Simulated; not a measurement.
Computed with an electronic-structure code on PBE0-D4/def2-TZVP structures; ΔE is electronic, products minus reactants. CCSD(T)/CBS adds triple-zeta CCSD(T) − MP2 to the extrapolated MP2 energy (def2 sets, frozen cores). This one scheme is used for every species. DFT in def2-TZVPP. B3LYP here is the variant with VWN-RPA as its local correlation; programs differ in this. For Ge outer-core shells are correlated without core-valence functions, which leaves a few kJ/mol of doubt a bond. Scalar relativity is left out up to krypton. One conformer a species, not always the lowest.

Consider the formal exchange of groups at the Si–N bond: `C=N[SiH2][GeH3]` + `C#CCO` → `C#C[SiH2][GeH3]` + `C=NCO`.

```
         level  ΔE (eV)
         B3LYP     0.08
 HF/def2-TZVPP     0.09
MP2/def2-QZVPP     0.05
  HF/CBS(def2)     0.10
```

Q: What does CCSD(T)/CBS give? (Best estimate.)

A: Computed: +0.04 eV. The listed levels differ from it by 0.04, 0.05, 0.01, 0.06 eV.

Largest T1 diagnostic among the species: 0.013.

In def2-TZVPP, CCSD(T) changes the Hartree–Fock value by −0.07 eV (the triples alone add −0.02 eV) and MP2 changes it by −0.05 eV.

CCSD(T)/CBS has its own doubt, a few kJ/mol and more with outer-core shells, so smaller differences from it don't rank the levels.

Wall times of runs on species here (8 to 11 atoms): PBE0-D4/def2-TZVPP single point (4 runs), 1.2 to 4.7 s each; MP2/def2-QZVPP single point (3 runs), 19 to 34 s each; PBE0-D4/def2-TZVP relaxation (4 runs), 11 to 33 s each; CCSD(T)/def2-TZVPP single point (4 runs), 21 s to 3.1 min each. They ran on 2 to 4 threads of Arm Neoverse N1 or Arm Neoverse V1. The hosts were shared, and the program was a development build.
